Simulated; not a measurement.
`F[Si](F)(F)[SiH3]` + `O=CB(O)O` → `O=C[Si](F)(F)[SiH3]` + `OB(O)F`  (redistribution)

Isolated molecules relaxed with PBE0-D4/def2-TZVP; ΔE leaves out vibrations. CBS: MP2 limit from def2 TZ/QZ plus the TZ coupled-cluster correction, frozen cores. DFT in def2-TZVPP. B3LYP here is the variant with VWN-RPA as its local correlation; programs differ in this. Each species was taken in one conformer, which may not be the lowest.

`F[Si](F)(F)[SiH3]`:

Cartesian coordinates in Å:
```
F 0.647 0.517 2.097
Si 0.419 0.870 0.572
F 1.813 1.339 -0.007
F -0.545 2.123 0.528
Si -0.450 -0.935 -0.615
H 0.505 -2.067 -0.528
H -1.753 -1.317 -0.016
H -0.636 -0.530 -2.030
```

`O=CB(O)O`:

Cartesian coordinates in Å:
```
O 1.041 -1.717 -0.325
C 0.954 -0.530 -0.554
B -0.250 0.303 0.105
O -0.359 1.627 -0.141
O -1.118 -0.372 0.892
H 1.706 -0.044 -1.211
H -1.112 2.035 0.299
H -0.861 -1.302 0.935
```

`O=C[Si](F)(F)[SiH3]`:

Cartesian coordinates in Å:
```
O -1.323 -0.449 -1.814
C -0.840 0.636 -1.596
Si 0.254 0.842 -0.034
F -0.365 2.023 0.839
F 1.689 1.345 -0.513
Si 0.383 -1.163 1.166
H -1.037 1.480 -2.297
H -0.984 -1.564 1.580
H 0.992 -2.204 0.301
H 1.231 -0.946 2.367
```

`OB(O)F`:

Z-matrix (Å, degrees):
```
B
O 1 1.352
F 1 1.333 2 117.9
O 1 1.360 2 121.6 3 180.0
H 2 0.960 1 112.5 3 -180.0
H 4 0.960 1 113.1 2 -180.0
```

```csv
level,ΔE (kJ/mol),difference from CCSD(T)/CBS
PBE-D4,41.3,-8.2
r2SCAN-D4,46.3,-3.2
PBE0-D4,41.9,-7.6
B3LYP-D4,43.1,-6.4
ωB97X-V,46.0,-3.5
ωB97M-V,45.8,-3.7
B2PLYP,47.7,-1.8
PBE,42.8,-6.7
r2SCAN,46.9,-2.6
MP2/def2-TZVPP,49.6,0.1
SCS-MP2/def2-TZVPP,48.8,-0.7
CCSD(T)/def2-TZVPP,47.1,-2.4
MP2/def2-QZVPP,51.9,2.4
SCS-MP2/def2-QZVPP,50.9,1.4
HF/CBS(def2),46.2,-3.3
MP2/CBS(def2),52.1,2.6
CCSD(T)/CBS,49.5,0
```

Largest T1 diagnostic among the species: 0.015.

In def2-TZVPP, CCSD(T) changes the Hartree–Fock value by +3.5 kJ/mol (the triples alone add +0.2 kJ/mol) and MP2 changes it by +6.1 kJ/mol.

CCSD(T)/CBS has its own doubt, a few kJ/mol and more with outer-core shells, so smaller differences from it don't rank the levels.

Wall times of runs on species here (6 to 10 atoms): PBE-D4/def2-TZVPP single point (4 runs), 1.2 to 2.8 s each; B3LYP-D4/def2-TZVPP single point (4 runs), 1.8 to 6 s each; B97M-V/def2-TZVPP single point (3 runs), 3.3 to 9.5 s each; wB97M-V/def2-TZVPP single point (4 runs), 4.1 to 14 s each; PBE0-D4/def2-TZVP relaxation (4 runs), 10 to 48 s each; CCSD(T)/def2-TZVPP single point (4 runs), 15 s to 4.7 min each. They ran on 2 to 4 threads of Arm Neoverse V1 or Intel Xeon 6975P-C (where recorded). Some hosts were shared, and the program was a development build.
